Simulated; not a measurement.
Question: Species: the californium ion Cf4+. Configuration: [Rn] 5f6 7p2 (not the ground configuration). Method: scalar-relativistic Kohn-Sham, PBE, spin-unpolarised, spherical densities, finite nucleus; Fermi nuclear charge, rms radius 5.84 fm (estimated from 0.836 A^(1/3) + 0.57 fm); computed with a radial shooting solver on a logarithmic mesh with Libxc functionals. Some entries of the table are withheld. Estimate them.

| orbital | occ. | eigenvalue (Ry) | <r> (bohr) | <1/r> (bohr^-1) |
|---|---|---|---|---|
| 1s | 2 | -9963.021 | 0.01240 | 138.0 |
| 2s | 2 | (1) | 0.05199 | 32.58 |
| 2p | 6 | -1553.523 | (2) | 26.21 |
| 3s | 2 | -496.6586 | 0.1343 | 11.93 |
| 3p | 6 | -398.1233 | 0.1400 | 10.16 |
| 3d | 10 | -320.6563 | 0.1278 | 9.355 |
| 4s | 2 | (3) | 0.2889 | 5.230 |
| 4p | 6 | -102.7007 | 0.3139 | 4.521 |
| 4d | 10 | -73.20426 | 0.3246 | 4.081 |
| 4f | 14 | -43.00927 | 0.3154 | 3.743 |
| 5s | 2 | (4) | 0.5883 | 2.413 |
| 5p | 6 | -24.29376 | 0.6640 | 2.064 |
| 5d | 10 | -14.22307 | 0.7633 | 1.743 |
| 6s | 2 | -8.45752 | 1.237 | 1.077 |
| 6p | 6 | -5.73830 | 1.481 | 0.8783 |
| 5f | 6 | -4.86844 | 1.018 | 1.276 |
| 7p | 2 | -2.18019 | 3.166 | 0.4009 |

Answer: 
(1) 2s eigenvalue (Ry): -1913.650
(2) 2p <r> (bohr): 0.04936
(3) 4s eigenvalue (Ry): -134.8197
(4) 5s eigenvalue (Ry): -34.56688

Cost: the run behind this took 0.22 s (wall time) on one thread (processor not recorded).
